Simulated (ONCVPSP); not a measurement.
# Before and after: ONCV potential for berkelium

berkelium (Bk), optimised norm-conserving Vanderbilt (ONCV), made with ONCVPSP 4.0.1 (PBE, fully relativistic). Core [Xe] 4f14 5d10, reference 5f9 6s2 6p6 7s2. Waves: 6s+7s: rc 2.05 bohr, ncon 4, nbas 7, qcut 6.8 1/bohr, 3 projectors, debl 2.4 Ha; 6p: rc 2.60 bohr, ncon 4, nbas 9, qcut 5.2 1/bohr, 2 projectors, debl 3.2 Ha; d scattering state at 0.1 Ha: rc 2.10 bohr, ncon 4, nbas 7, qcut 5 1/bohr, 2 projectors, debl 2.9 Ha; 5f: rc 1.55 bohr, ncon 4, nbas 9, qcut 12.5 1/bohr, 2 projectors, debl 3.2 Ha. Local part: polynomial inside 1.10 bohr (lpopt 5, dvloc0 3 Ha). Core correction: Teter function, fcfact 2.75, rcfact 1.55.

Open shells are filled in proportion to 2j + 1.

In the d channel the program set the typed energies aside and used 0.050, 2.950 Ha (j = l + 1/2; the other j can differ).

Change: p: nproj 3.

Cutoffs: the cutoffs (Ha) at which the residual kinetic energy of the hardest occupied pseudo-wave falls to 1 and 0.1 mHa per electron; they do not see the model core or the augmentation charge, which bear on the density cutoff. Errors are all-electron minus pseudo energies relative to the spin-unpolarised reference configuration.

How do hardness, ghosts and transferability respond?

The potential gets neither clearly harder nor softer (55 Ha and 62 Ha → 55 Ha and 62 Ha); both files keep a bound ghost (s); the lowest positive-energy flag moves from p3/2 at 14.6 eV to p3/2 at 102.7 eV; the errors of the 3 common tests hardly move; the range in which the p3/2 phases agree widens (upper end 0.4 → at the end of the scan).

```csv
quantity,base,changed
"cutoff, loose",55 Ha,55 Ha
"cutoff, tight",62 Ha,62 Ha
bound ghosts,s,s
GHOST(+) flags under 300 eV,"p3/2 at 14.6 eV, p1/2 at 64.5 eV, d5/2 at 127.5 eV, d3/2 at 138.4 eV","p3/2 at 102.7 eV, d5/2 at 127.5 eV, d3/2 at 138.4 eV, p1/2 at 151.8 eV"
tests with a reliable result,3 of 4,3 of 4
"error for 5f9 6s2 6p6 7s1, meV [ΔE 6.55 eV]",+0.9,+0.9
"error for 5f9 6s2 6p6 7s0, meV [ΔE 18.74 eV]",+0.7,+0.6
"error for 5f8 6s2 6p6 7s2, meV [ΔE 9.10 eV]",+20,+20
s: phases at 2.08 bohr within 0.05 rad from the reference energy up to (Ha; the scan ends near 5),to the end of the scan,to the end of the scan
p3/2: phases at 2.65 bohr within 0.05 rad from the reference energy up to (Ha; the scan ends near 5),0.4,to the end of the scan
p1/2: phases at 2.65 bohr within 0.05 rad from the reference energy up to (Ha; the scan ends near 5),4.5,to the end of the scan
d5/2: phases at 2.13 bohr within 0.05 rad from the reference energy up to (Ha; the scan ends near 5),4.0,4.0
d3/2: phases at 2.13 bohr within 0.05 rad from the reference energy up to (Ha; the scan ends near 5),4.0,4.0
f7/2: phases at 1.57 bohr within 0.05 rad from the reference energy up to (Ha; the scan ends near 5),to the end of the scan,to the end of the scan
f5/2: phases at 1.57 bohr within 0.05 rad from the reference energy up to (Ha; the scan ends near 5),to the end of the scan,to the end of the scan
"rms error of d²Exc/dni dnj with the model core, mHa",2.72,2.72
```

 A true bound ghost makes a file unfit for plane-wave use even where its test errors are small: the radial tests pick states by their node count and pass the ghost by.

Of two timed runs behind this, the shorter took 11 s of wall time and the longer 12 s, on one thread (processor not recorded).
